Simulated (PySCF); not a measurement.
Ionisation energy of Ac⁷²⁺ by level of theory

Ac⁷²⁺ [Ne] 3s2 3p5 (2P) → Ac⁷³⁺ [Ne] 3s2 3p4 (3P), as a difference of total energies. Calculation: PySCF 2.14, in an even-tempered Gaussian basis (17 s from 23 bohr⁻², ratio 2.5; 13 p from 30 bohr⁻², ratio 2.5; 4 d from 120 bohr⁻², ratio 2.7; 4 f from 180 bohr⁻², ratio 2.7); the spin-free X2C one-electron Hamiltonian (Gaussian nucleus). Correlated levels: outer shells: 1s2 frozen; virtual orbitals above 40 to 60 times the deepest correlated orbital energy dropped. The calculations carry no spin-orbit coupling.

| method | ionisation energy (eV) |
| --- | --- |
| UHF | 9384.3 |
| MP2 (outer shells) | 9385.6 |
| SCS-MP2 (outer shells) | 9385.5 |
| CCSD (outer shells) | 9385.6 |
| CCSD(T) (outer shells) | 9385.6 |

Spin-orbit coupling is strong in these open shells (close to jj coupling). The scalar numbers leave it out and a first-order estimate fails, so it can dominate the gap to the real levels.

Breit and QED terms and the two-electron picture change are absent.

For comparison: 9120 ± 70 eV (theoretical estimate listed by NIST; NIST Atomic Spectra Database, ionization energies).
